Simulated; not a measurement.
A set of 12 reactions (ligand exchange), with CCSD(T)/CBS values in kJ/mol:

```
                                                                  reaction      ΔE
                     `C=CC[SiH2]F` + `[SiH3]S` → `F[SiH2]S[SiH3]` + `C=CC`   -68.8
                    `BOC[SiH3]` + `[OH][GeH3]` → `[SiH3][O][GeH3]` + `BOC`  -120.8
   `OC(O)(F)O[SiH3]` + `O[Si]O[SiH3]` → `[SiH3]O[Si]O[SiH3]` + `OC(O)(O)F`    -8.5
                     `BC1(C)CC1` + `N[SiH]1CN1` → `BN[SiH]1CN1` + `CC1CC1`  -110.8
                             `BCCl` + `N[SiH](F)F` → `BN[SiH](F)F` + `CCl`  -133.2
                                       `BSBS` + `CCNC` → `BN(C)CC` + `SBS`   -77.9
    `C[SiH2]SB(O)O` + `[BH2][AlH][OH]` → `[BH2][AlH][O][SiH2]C` + `OB(O)S`   -42.4
        `FB(F)O[SiH3]` + `[CH3][Mg][OH]` → `[CH3][Mg][O][SiH3]` + `OB(F)F`   -38.4
`O[SiH](O)[O][GeH3]` + `O[SiH](F)F` → `O[SiH](O)O[SiH](F)F` + `[OH][GeH3]`     0.1
                `O[SiH](F)[SiH](Cl)Cl` + H–F → `F[SiH](Cl)Cl` + `O[SiH2]F`  -155.1
             `C[SiH](C)[GeH3]` + `S[SiH2]Cl` → `C[SiH](C)S[SiH2]Cl` + GeH₄   -61.8
               `OB(O)[O][GeH3]` + `CC[SeH]` → `CC[Se]B(O)O` + `[OH][GeH3]`    76.0
```

Computed with an electronic-structure code on PBE0-D4/def2-TZVP structures; ΔE is electronic, products minus reactants. CBS: MP2 limit from def2 TZ/QZ plus the TZ coupled-cluster correction, frozen cores. This one scheme is used for every species. Functionals use def2-TZVPP. B3LYP here is the variant with VWN-RPA as its local correlation; programs differ in this. For Ge, Mg, Se outer-core shells are correlated without core-valence functions, which leaves a few kJ/mol of doubt a bond. Scalar relativity is left out up to krypton. Each species was taken in one conformer, which may not be the lowest.

Problem. Give the mean, mean absolute and largest difference (level minus CCSD(T)/CBS, kJ/mol) for: r2SCAN-D4, PBE0-D4, ωB97X-V, ωB97M-V, B2PLYP, PBE, PBE0, B3LYP, HF/def2-TZVPP, CCSD/def2-TZVPP, CCSD(T)/def2-TZVPP, HF/def2-QZVPP, SCS-MP2/def2-QZVPP, MP2/CBS(def2). (Best estimate.)

Solution. Computed: 
```
             level  mean  mean absolute  largest
         r2SCAN-D4   0.2            1.1      3.3
           PBE0-D4   2.8            4.1     17.4
           ωB97X-V   1.0            1.8      4.0
           ωB97M-V   0.2            2.6     -6.5
            B2PLYP  -1.3            3.6    -11.4
               PBE   4.4            6.0     16.7
              PBE0   2.9            3.8     10.3
             B3LYP  -0.2            4.9     13.3
     HF/def2-TZVPP  -4.4           12.4    -34.0
   CCSD/def2-TZVPP  -0.7            3.7     -8.5
CCSD(T)/def2-TZVPP  -0.5            2.2      3.9
     HF/def2-QZVPP  -5.1           13.0    -36.8
SCS-MP2/def2-QZVPP  -2.5            3.1    -12.8
     MP2/CBS(def2)  -1.3            3.2     -9.0
```

The largest T1 diagnostic in the set is 0.015, for `BSBS` (customary mark 0.02).

CCSD(T)/CBS is a level of theory with its own doubt, and the functionals carry their triple-zeta basis error, so these figures describe this set and don't rank the functionals.

Wall times of runs on species here (2 to 15 atoms): PBE0-D4/def2-TZVPP single point (46 runs), 0.15 to 12 s each on 2 to 4 threads, plus one NVIDIA H100 GPU for 5 of the runs; B97M-V/def2-TZVPP single point (37 runs), 0.45 to 23 s each on 2 to 4 threads, plus one NVIDIA H100 GPU for one of the runs; wB97M-V/def2-TZVPP single point (46 runs), 0.55 to 30 s each on 2 to 4 threads, plus one NVIDIA H100 GPU for 5 of the runs; MP2/def2-QZVPP single point (37 runs), 2.4 to 73 s each on 2 to 4 threads, plus one NVIDIA H100 GPU for 6 of the runs; CCSD(T)/def2-TZVPP single point (46 runs), 0.25 s to 14 min each on 2 to 4 threads, plus one NVIDIA H100 GPU for 10 of the runs; PBE0-D4/def2-TZVP vibrational analysis (36 runs), 1.2 s to 17 min each on 2 to 4 threads, plus one NVIDIA H100 GPU for 2 of the runs. They ran on various AMD EPYC, Arm Neoverse and Intel Xeon processors (where recorded). Some hosts and some GPUs were shared with other jobs. The program was a development build.
